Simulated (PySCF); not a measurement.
Assignment exercise: C₃H₁₆OSi₄

Mapped SMILES: `[CH3:1][CH:2]([CH3:3])[O:4][SiH2:5][SiH:6]([SiH3:7])[SiH3:8]`. Hydrogens are named by the atom that carries them.

How the numbers were obtained: GFN2-xTB geometry, GIAO PBE0/pcSseg-1 shieldings, in PySCF (one conformer, isolated molecule, fast rotation and ring inversion assumed for equivalent nuclei, non-relativistic).

Chemical shifts δ = σref − σ; TMS for 13C (σref 186.93) and 1H (σref 31.72), all at this level.

Question: Assign these signals to the numbered atoms. 13C{1H} NMR (computed): δ 71.0 (CH), 26.3 (CH3).

Answer: 
```tsv
δ (ppm)	atoms	environment	reason
71.0	C2	sp3 CH bonded to O	the inductive effect lowers its shielding
26.3	C1/C3	methyl carbon	a saturated carbon with 1 carbon neighbour and no heteroatom attached
```

Question: Assign these signals to the numbered atoms. 1H NMR (400 MHz, computed): δ 5.50 (d, 2H), 3.90 (sept, 1H), 3.64 (d, 6H), 3.03 (m, 1H), 1.22 (d, 6H).

Answer: 
| δ (ppm) | atoms | environment | reason |
| --- | --- | --- | --- |
| 5.50 | H(Si5) | hydrogen on a silicon bonded to O, Si | – |
| 3.90 | H(C2) | hydrogen on an sp3 CH bonded to O | its carbon carries O, hence the downfield position |
| 3.64 | H(Si7)/H(Si8) | hydrogen on a silicon bonded to Si | – |
| 3.03 | H(Si6) | hydrogen on a silicon bonded to 3 Si | – |
| 1.22 | H(C1)/H(C3) | hydrogen on a methyl carbon | – |

Shifts are as computed. Against solution values, carbons near 30 ppm lie about +3 ppm off and those near 130 ppm about +5 ppm. Of 1211 compounds with measured shifts, 218 miss one by over three times the rms of a fit or turn the order of signals round; such compounds aren't used in these exercises. Multiplicities follow the n + 1 count of equivalent neighbours, as no J values were calculated; m marks all less simple cases, F and P coupling included.

Run time: the PBE0/pcSseg-1 NMR shielding run behind this (24 atoms in its input) took 75 s on one thread (processor not recorded).
